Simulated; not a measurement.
Relaxation of SiH2Me(NHEt) (C₃H₁₁NSi) with RKS r2SCAN-D4/def2-SVP.

```sh
$ dft run in.yaml --threads 4 --pin off --events-out ev --progress --plain --max-ram 4787MiB
```

```yaml
crystal:
  periodic: [false, false, false]
  atoms:
    - {symbol: C, position_ang: [-0.139070, 2.672950, -0.466280]}
    - {symbol: C, position_ang: [0.302180, -1.582620, -0.369610]}
    - {symbol: C, position_ang: [-0.579120, -2.201320, 0.713860]}
    - {symbol: N, position_ang: [-0.015360, -0.202430, -0.640810]}
    - {symbol: Si, position_ang: [0.637230, 1.107430, 0.259000]}
    - {symbol: H, position_ang: [0.382880, 1.080690, 1.713890]}
    - {symbol: H, position_ang: [2.089220, 1.060710, 0.047380]}
    - {symbol: H, position_ang: [0.341430, 3.552750, -0.052930]}
    - {symbol: H, position_ang: [-1.198460, 2.744270, -0.239610]}
    - {symbol: H, position_ang: [-0.026670, 2.711940, -1.544780]}
    - {symbol: H, position_ang: [-0.949740, -0.105740, -1.010920]}
    - {symbol: H, position_ang: [0.200480, -2.161770, -1.295440]}
    - {symbol: H, position_ang: [1.347060, -1.623590, -0.056420]}
    - {symbol: H, position_ang: [-0.467960, -1.646690, 1.641800]}
    - {symbol: H, position_ang: [-0.299160, -3.237430, 0.886000]}
    - {symbol: H, position_ang: [-1.624940, -2.169160, 0.414870]}
basis:
  gaussian: {orbitals: def2-SVP}
hamiltonian: {xc: r2scan, dispersion: d4}
scf: {lower_state_search: "off"}
output: {orbitals: {seedname: orbitals}}
relax: {f_tol: 0.02, max_steps: 100}
```

Run time 16 s (4 threads of Intel Xeon on a shared host).

Positions (Å) and forces (eV/Å) at steps 1, 2, 3, 4, 7, 10, 11 of 11:

```xyz
16
step=1 energy=-12649.1553 eV
C    -0.139    2.673   -0.466    0.426   -0.551    0.385
C     0.302   -1.583   -0.370   -0.463   -0.021    0.231
C    -0.579   -2.201    0.714    0.451    0.121   -0.428
N    -0.015   -0.202   -0.641   -0.084   -0.181   -0.184
Si    0.637    1.107    0.259   -0.512    0.686   -0.653
H     0.383    1.081    1.714   -0.035   -0.003    0.510
H     2.089    1.061    0.047    0.573    0.076    0.076
H     0.341    3.553   -0.053    0.235    0.538    0.237
H    -1.198    2.744   -0.240   -0.546   -0.024    0.176
H    -0.027    2.712   -1.545    0.120   -0.062   -0.562
H    -0.950   -0.106   -1.011   -0.336    0.190   -0.120
H     0.200   -2.162   -1.295    0.153   -0.256   -0.233
H     1.347   -1.624   -0.056    0.461   -0.180    0.016
H    -0.468   -1.647    1.642   -0.012    0.201    0.478
H    -0.299   -3.237    0.886    0.048   -0.523    0.161
H    -1.625   -2.169    0.415   -0.479   -0.012   -0.090
16
step=2 energy=-12649.2365 eV
C    -0.120    2.718   -0.474    0.139   -0.270    0.064
C     0.285   -1.595   -0.362   -0.104   -0.072    0.099
C    -0.576   -2.250    0.720    0.129    0.172   -0.170
N    -0.046   -0.207   -0.636   -0.074   -0.165   -0.046
Si    0.625    1.135    0.224   -0.085    0.331   -0.030
H     0.388    1.124    1.703   -0.040   -0.018    0.156
H     2.106    1.102    0.059    0.139   -0.005   -0.040
H     0.354    3.608   -0.040    0.064    0.080    0.069
H    -1.194    2.775   -0.254   -0.142    0.007    0.017
H     0.014    2.757   -1.562    0.005    0.030   -0.152
H    -0.986   -0.105   -1.007   -0.079    0.086   -0.026
H     0.207   -2.184   -1.292    0.042   -0.053   -0.087
H     1.344   -1.640   -0.062    0.134   -0.014   -0.002
H    -0.480   -1.707    1.669   -0.013    0.040    0.137
H    -0.286   -3.297    0.887    0.033   -0.129    0.016
H    -1.634   -2.233    0.427   -0.147   -0.020   -0.004
16
step=3 energy=-12649.2442 eV
C    -0.111    2.718   -0.484    0.013   -0.044    0.007
C     0.280   -1.593   -0.363   -0.042   -0.001    0.046
C    -0.571   -2.258    0.721    0.035    0.016   -0.044
N    -0.064   -0.203   -0.623   -0.004   -0.097   -0.024
Si    0.620    1.144    0.231    0.003    0.077    0.007
H     0.377    1.133    1.719    0.007    0.018   -0.023
H     2.108    1.106    0.057   -0.023   -0.017    0.005
H     0.356    3.607   -0.030   -0.017   -0.007   -0.006
H    -1.195    2.773   -0.285    0.020    0.016   -0.015
H     0.044    2.765   -1.574   -0.004    0.003    0.038
H    -1.007   -0.094   -0.990    0.014    0.028    0.016
H     0.206   -2.178   -1.300   -0.004    0.005    0.004
H     1.346   -1.635   -0.074   -0.013    0.014   -0.001
H    -0.475   -1.725    1.681    0.003   -0.011   -0.019
H    -0.273   -3.308    0.876   -0.008    0.003    0.004
H    -1.638   -2.250    0.439    0.018   -0.004    0.005
16
step=4 energy=-12649.2450 eV
C    -0.102    2.723   -0.493    0.007    0.000   -0.011
C     0.268   -1.590   -0.355    0.117    0.029   -0.146
C    -0.565   -2.277    0.717   -0.089   -0.043    0.101
N    -0.086   -0.203   -0.601    0.050    0.093    0.052
Si    0.616    1.150    0.232    0.000   -0.002    0.032
H     0.385    1.166    1.721    0.002    0.003   -0.007
H     2.102    1.086    0.049   -0.020    0.001    0.002
H     0.343    3.613   -0.019    0.009   -0.015   -0.011
H    -1.191    2.777   -0.330    0.005   -0.014   -0.005
H     0.088    2.778   -1.576   -0.006    0.017    0.004
H    -1.032   -0.086   -0.953   -0.077   -0.012   -0.024
H     0.198   -2.161   -1.301    0.007   -0.033    0.001
H     1.336   -1.619   -0.072    0.001   -0.015    0.000
H    -0.475   -1.752    1.682   -0.001   -0.008    0.007
H    -0.252   -3.324    0.862    0.001    0.004   -0.003
H    -1.632   -2.282    0.438   -0.006   -0.006    0.009
16
step=7 energy=-12649.2478 eV
C    -0.059    2.742   -0.531   -0.024   -0.031    0.019
C     0.249   -1.576   -0.381   -0.040   -0.029    0.066
C    -0.518   -2.313    0.720    0.034    0.019   -0.047
N    -0.148   -0.188   -0.562   -0.030   -0.046   -0.024
Si    0.557    1.161    0.274    0.020    0.046   -0.021
H     0.259    1.240    1.750   -0.007    0.006   -0.024
H     2.044    1.020    0.159   -0.022    0.001    0.002
H     0.394    3.625   -0.053    0.001    0.005    0.001
H    -1.154    2.838   -0.424    0.041   -0.003   -0.010
H     0.184    2.765   -1.605   -0.003   -0.013    0.036
H    -1.116   -0.091   -0.866    0.045    0.001    0.010
H     0.137   -2.124   -1.337   -0.003    0.019    0.025
H     1.331   -1.595   -0.153   -0.026    0.014   -0.011
H    -0.378   -1.822    1.697    0.001   -0.007   -0.028
H    -0.183   -3.360    0.809   -0.014    0.023   -0.003
H    -1.600   -2.323    0.502    0.027   -0.006    0.009
16
step=10 energy=-12649.2488 eV
C    -0.048    2.742   -0.531   -0.001    0.010   -0.009
C     0.238   -1.574   -0.391    0.005    0.001   -0.004
C    -0.498   -2.309    0.727   -0.007   -0.003    0.001
N    -0.162   -0.188   -0.570    0.014    0.000    0.005
Si    0.537    1.157    0.280   -0.005   -0.006    0.003
H     0.206    1.241    1.748    0.001   -0.003    0.000
H     2.023    0.999    0.194   -0.003    0.002    0.001
H     0.399    3.622   -0.040    0.000   -0.002    0.001
H    -1.143    2.846   -0.455    0.002   -0.002    0.001
H     0.224    2.766   -1.598    0.001   -0.001    0.002
H    -1.128   -0.092   -0.875   -0.013    0.006   -0.003
H     0.103   -2.123   -1.343    0.001   -0.001    0.001
H     1.325   -1.591   -0.192   -0.002   -0.003   -0.001
H    -0.333   -1.818    1.699    0.002    0.002    0.000
H    -0.160   -3.356    0.809    0.002   -0.004    0.001
H    -1.585   -2.322    0.539    0.003    0.002    0.001
16
step=11 energy=-12649.2489 eV
C    -0.036    2.745   -0.536   -0.009    0.003   -0.004
C     0.230   -1.573   -0.402    0.005   -0.003   -0.001
C    -0.480   -2.310    0.732   -0.006    0.001    0.004
N    -0.176   -0.186   -0.572    0.002   -0.002    0.000
Si    0.517    1.155    0.288    0.006   -0.002   -0.003
H     0.161    1.245    1.750    0.000    0.001   -0.005
H     2.002    0.981    0.228   -0.003    0.000    0.002
H     0.406    3.621   -0.035   -0.002   -0.003   -0.001
H    -1.132    2.857   -0.485    0.009    0.001   -0.001
H     0.261    2.766   -1.597   -0.002   -0.002    0.010
H    -1.145   -0.093   -0.871    0.000    0.002    0.001
H     0.075   -2.121   -1.351    0.000    0.002    0.005
H     1.320   -1.587   -0.226   -0.008    0.000    0.000
H    -0.293   -1.820    1.701   -0.001   -0.002   -0.007
H    -0.140   -3.357    0.805   -0.001    0.001    0.000
H    -1.571   -2.324    0.570    0.011    0.001    0.001
```
